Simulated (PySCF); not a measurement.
**Ionisation energy of Bh⁶⁷⁺ by level of theory**

Bh⁶⁷⁺ [Kr] 4d4 [4d3/2^4, M_J = 0] → Bh⁶⁸⁺ [Kr] 4d3 [4d3/2^3, M_J = 3/2], as a difference of total energies. All numbers are calculated (PySCF 2.14, the two-component X2C-1e Hamiltonian, in an even-tempered Gaussian basis (15 s from 13 bohr⁻², ratio 2.8; 14 p from 17 bohr⁻², ratio 2.8; 9 d from 17 bohr⁻², ratio 2.8; 3 f from 64 bohr⁻², ratio 3)). Correlated levels: [Ar] 3d10 frozen; the 86 highest virtual spinors dropped. "Screened" scales the spin-orbit matrix elements by Boettger's factors to mimic the two-electron term; Breit and QED terms are absent.

| method | ionisation energy (eV) |
| --- | --- |
| GHF (spin-free) | 4818.1 |
| GMP2 (spin-free) | 4818.0 |
| GHF (screened spin-orbit) | 4885.8 |
| GMP2 (screened spin-orbit) | 4886.2 |

Breit and QED terms and the two-electron picture change are absent.

The spin-free rows relax to the high-spin LS determinant and lack the spin-orbit shift.

The labels give the starting determinants; with spin-orbit coupling the two ends relaxed to ⟨J²⟩ = 0.00, ⟨L²⟩ = 2.87, ⟨S²⟩ = 2.87 and ⟨J²⟩ = 3.75, ⟨L²⟩ = 7.79, ⟨S²⟩ = 2.44.

For comparison: 4890 ± 40 eV (theoretical estimate listed by NIST; NIST Atomic Spectra Database, ionization energies).
